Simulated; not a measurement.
Spin states of IrH5, started square pyramidal. Each multiplicity (1, 3) was relaxed separately, from its own PBE0/def2-TZVP with def2 ECPs geometry; that of the singlet:

```xyz
6

Ir     0.1123    -0.1171     0.4679
H     -0.5762     0.5461     1.7471
H      1.0924    -0.4663    -0.9597
H      0.1767     1.2888    -0.1296
H     -1.2847    -0.1865    -0.1499
H      0.4795    -1.0651    -0.9758
```

Charge 0. Energies are electronic, without zero-point terms. Runs at multiplicity 5 are not shown (unconverged, doubtful or too high), so this orders the listed states alone. The multiplicity alone is fixed; the spatial state is the one that the search reached.

Results with CCSD(T)/def2-TZVP with def2 ECPs (unrestricted):

```json
[
 {"state": "singlet", "ΔE (kcal/mol)": "0.0", "<S²> of the reference": "0.00", "point group": "Cs", "bonding": "formed H–H, centre see-saw (three hydrides, with H2 trans to one of them), with a short H···H contact of 0.84 Å (bonds: 1 H–H, 5 H–Ir); an H2 unit (H–H 0.84 Å) sits side-on at Ir", "Hessian": "not proven a minimum (small imaginary modes left: 38i cm⁻¹)"},
 {"state": "triplet", "ΔE (kcal/mol)": "36.0", "<S²> of the reference": "2.04", "point group": "C5v", "bonding": "5 H–Ir bonds and no H–H, a pentagonal pyramid with Ir at the apex, five-coordinate with largest angles of 126° and 126°", "Hessian": "not tested (no Hessian)"}
]
```

- singlet: distances Ir1–H2 1.596 Å, Ir1–H3 1.769 Å, Ir1–H4 1.534 Å, Ir1–H5 1.534 Å, Ir1–H6 1.768 Å; angles at Ir1 28, 80, 81, 86, 88, 88, 99, 99, 166, 166°.
- triplet: distances Ir1–H2 1.597 Å, Ir1–H3 1.597 Å, Ir1–H4 1.597 Å, Ir1–H5 1.597 Å, Ir1–H6 1.597 Å; angles at Ir1 67, 67, 67, 67, 67, 126, 126, 126, 126, 126°.

Frozen orbitals beyond the core potentials: 0. Spin–orbit coupling is left out, which matters for heavy atoms.
